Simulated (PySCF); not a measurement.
C₇H₅NO₂.
SMILES with atom numbers: `[CH2:1]=[N:2][C:3]1=[CH:4][C:5](=[O:6])[C:7](=[O:8])[CH:9]=[CH:10]1` (hydrogens: H11, H12 on C1; H13 on C4; H14 on C9; H15 on C10)

The geometry is computed with GFN2-xTB (gas phase).

Problem. What internal coordinates does the optimisation give?

Solution. 
```
   bond  length (Å)   order
  C1=N2       1.250  double
  N2–C3       1.360  single
  C3=C4       1.360  double
  C4–C5       1.446  single
  C5=O6       1.216  double
  C5–C7       1.539  single
  C7=O8       1.210  double
  C7–C9       1.470  single
 C9=C10       1.338  double
 C3–C10       1.453  single
 C1–H11       1.091  single
 C1–H12       1.081  single
 C4–H13       1.081  single
 C9–H14       1.081  single
C10–H15       1.081  single
```

Orders are formal, as drawn. A selection of angles:
```
     angle  degrees
 N2–C1–H11    124.1
 N2–C1–H12    118.3
H11–C1–H12    117.6
  C1–N2–C3    129.7
  N2–C3–C4    122.7
 N2–C3–C10    116.1
 C4–C3–C10    120.8
  C3–C4–C5    122.3
 C3–C4–H13    120.7
 C5–C4–H13    117.0
  C4–C5–O6    123.1
  C4–C5–C7    116.8
  O6–C5–C7    120.1
  C5–C7–O8    121.0
  C5–C7–C9    116.5
  O8–C7–C9    122.6
 C7–C9–C10    122.0
 C7–C9–H14    116.1
C10–C9–H14    121.8
C9–C10–H15    121.7
 C3–C10–C9    121.5
C3–C10–H15    116.8
```

Dihedral angles: C1–N2–C3–C4 63° (synclinal); N2–C3–C4–C5 174° (antiperiplanar); C3–C4–C5–O6 174° (antiperiplanar); C4–C5–C7–O8 -175° (antiperiplanar); C5–C7–C9–C10 -4° (synperiplanar); C7–C9–C10–C3 2° (synperiplanar); N2–C3–C10–C9 -173° (antiperiplanar). The mirror-image conformer, all signs reversed, is as good.

The 6-membered ring C3–C4–C5–C7–C9–C10 has internal angles of 116.5° to 122.3° (sum 720°, against 720° for a flat polygon); it is almost planar, 0.01 Å rms from its mean plane, widest ring torsion 5°. The 2 C–N bonds span 1.250 Å (C1=N2, drawn double) to 1.360 Å (N2–C3, drawn single), a spread of 0.110 Å. Of the pairs four or more bonds apart, C1···H13 is among the closest relative to their van der Waals radii: 3.03 Å, 104 % of the sum of Bondi's values. N2 (imine nitrogen) is bent (angle 129.7°). The 6 C–C bonds span 1.338 Å (C9=C10, drawn double) to 1.539 Å (C5–C7, drawn single), a spread of 0.201 Å.

Point group: C1 (no symmetry element, even within 0.4 Å). GFN2-xTB frequencies: not computed here. The numbers are those of one conformer.

The PBE0/pcSseg-1 NMR shielding run behind this (15 atoms in its input) needed 30 s of wall time on one thread (processor not recorded).
